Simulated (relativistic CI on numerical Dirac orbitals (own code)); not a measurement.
Rn35+: q coefficients and field-shift factors

Computed by Dirac-Coulomb-Breit CI, separate exchange-only KLI orbitals for each configuration, derivatives by finite differences, unscaled Slater integrals, QED left out (own radial code, finite nucleus).

CI space (outside the closed core [Ar] 3d10 4p6 4d10): 4s²4f⁵, 4s²4f⁴5s, 4s²4f³5s², 4s4f⁴5s². Levels of other configurations are missing.

With x = (α/α₀)² − 1 an excitation energy changes as ω = ω₀ + qx; K = 2q/ω₀ is the relative enhancement. Terms are leading LS components, so labels can repeat. The field-shift factor is F = δν/δ⟨r²⟩ for the transition from the lowest level.

Lowest level 4s²4f⁵ ⁶H°5/2.

| Level | ω₀ (cm⁻¹) | q (cm⁻¹) | K | F (GHz/fm²) |
| --- | --- | --- | --- | --- |
| 4s²4f⁵ ⁶H°7/2 | 42973.4 | 63220 | 2.94 | 4.44 |
| 4s²4f⁵ ⁶H°5/2 | 56538.1 | 55230 | 1.95 | 4.18 |
| 4s²4f⁵ ⁶F°3/2 | 61305.6 | 59220 | 1.93 | 4.49 |
| 4s²4f⁵ ⁶F°1/2 | 68735.3 | 68790 | 2 | 5.18 |
| 4s²4f⁵ ⁶H°9/2 | 70434.9 | 85490 | 2.43 | 6.23 |
| 4s²4f⁵ ²L°15/2 | 83282.4 | 52410 | 1.26 | 4.54 |
| 4s²4f⁵ ⁶H°11/2 | 85402.3 | 82360 | 1.93 | 6.3 |
| 4s²4f⁵ ⁶F°7/2 | 88678.7 | 87240 | 1.97 | 6.61 |
| 4s²4f⁵ ⁴I°13/2 | 92762.3 | 73670 | 1.59 | 5.93 |
| 4s²4f⁵ ⁶F°9/2 | 108098.4 | 88320 | 1.63 | 7 |
| 4s²4f⁵ ⁶F°5/2 | 118541.2 | 109600 | 1.85 | 8.4 |
| 4s²4f⁵ ⁴G°11/2 | 124365.1 | 99000 | 1.59 | 7.91 |
| 4s²4f⁵ ⁴M°15/2 | 127131.9 | 122800 | 1.93 | 9.41 |

At this charge energies of transitions that change n are usually good to better than 1 %, and those within a shell (Δn = 0) to a few per cent. Terms inside the open d or f shell come out 10 to 20 % too wide with unscaled integrals.
